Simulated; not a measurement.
The numbers below are computed, except where a source is named.
The iridium ion Ir31+, configuration [Ar] 3d10 4s1.75 4p6 4d10 5p0.25 (fractional occupations, a model configuration). Code: a radial shooting solver on a logarithmic mesh with Libxc functionals. Model: scalar-relativistic Kohn-Sham, r2SCAN, spin-polarised, spherical densities, finite nucleus; open shells are filled with parallel spins first (spin-orbit coupling, left out, can overturn this in heavy ions); meta-GGA in the generalised Kohn-Sham scheme; Fermi nuclear charge, rms radius 5.4032 fm.

Unscreened Slater integrals over Kohn-Sham orbitals (cm^-1). They are taken over the spin-up orbitals. Empty in this configuration: 4f.

integral,value
"F0(5p,5p)",258480
"F2(5p,5p)",137950
"F0(5p,4d)",311190
"F2(5p,4d)",111240
"G1(5p,4d)",31096
"G3(5p,4d)",32157
"F0(5p,4p)",312000
"F2(5p,4p)",110490
"G0(5p,4p)",23747
"G2(5p,4p)",31195
"F0(5p,4s)",314400
"G1(5p,4s)",30916
"F0(5p,4f)",313870
"F2(5p,4f)",107750
"G2(5p,4f)",31049
"G4(5p,4f)",30048
"F0(4d,4d)",468940
"F2(4d,4d)",240020
"F4(4d,4d)",163210
"F0(4d,4p)",471180
"F2(4d,4p)",242730
"G1(4d,4p)",303550
"G3(4d,4p)",193890
"F0(4d,4s)",480300
"G2(4d,4s)",241020
"F0(4d,4f)",478040
"F2(4d,4f)",240120
"F4(4d,4f)",156530
"G1(4d,4f)",252380
"G3(4d,4f)",172660
"G5(4d,4f)",126460
"F0(4p,4p)",474540
"F2(4p,4p)",248430
"F0(4p,4s)",483660
"G1(4p,4s)",327670
"F0(4p,4f)",481100
"F2(4p,4f)",245140
"G2(4p,4f)",199360
"G4(4p,4f)",145300
"F0(4s,4s)",493680
"F0(4s,4f)",491890
"G3(4s,4f)",176660
"F0(4f,4f)",496440
"F2(4f,4f)",264220
"F4(4f,4f)",172770
"F6(4f,4f)",126530

Derived for the open shells (J is the average intra-shell exchange parameter used in DFT+U). 5p: J = F2/5 = 27590 cm^-1.

Timing: the run behind this took 0.19 s (wall time) on one thread (processor not recorded).
